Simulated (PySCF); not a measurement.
Isomers of C7H10O, one GFN2-xTB conformer each. Single-point energies are computed at PBE0/pcSseg-1 (PySCF, gas phase, no added dispersion term), electronic only.

Question: Rank them by PBE0/pcSseg-1 energy, lowest first (kJ/mol).
A. `[CH2:1]=[C:2]([CH3:3])[C@@H:4]1[CH:5]=[CH:6][CH2:7][O:8]1` with C1–C2–C4–C5 -110°
B. `[O:1]=[CH:2][C@@H:3]1[CH2:4][C@@H:5]2[CH2:6][C@@H:7]2[CH2:8]1` with O1–C2–C3–C4 -29°, C2–C3–C4–C5 -98°, C3–C4–C5–C6 49°, C4–C5–C6–C7 -97°, C5–C6–C7–C8 97°

Answer: B (0.0), A (63.2).

As drawn, the lower has a three-membered ring and a C=O bond, which the higher lacks; the higher has a C=C bond outside aromatic rings, which the lower lacks. GFN2-xTB itself gives, in the same order: 0.0, 63.5. Both levels put the same isomer lowest.

Q: Which frontier levels, dipoles and rotational constants go with these structures?

A: 
```tsv
SMILES	HOMO (eV, PBE0/pcSseg-1)	LUMO (eV)	dipole (D)	A, B, C (MHz)
O=C[C@@H]1C[C@@H]2C[C@@H]2C1	-7.38	-0.67	2.80	3586, 1802, 1681
C=C(C)[C@@H]1C=CCO1	-6.90	-0.06	1.78	4054, 1558, 1488
```

Timing: of two timed runs behind this (PBE0/pcSseg-1 NMR shielding; inputs of 18 atoms), the shorter took 28 s of wall time and the longer 54 s, on one thread of AMD EPYC 7R13 or Arm Neoverse N1. The hosts were shared, so the times are rough.
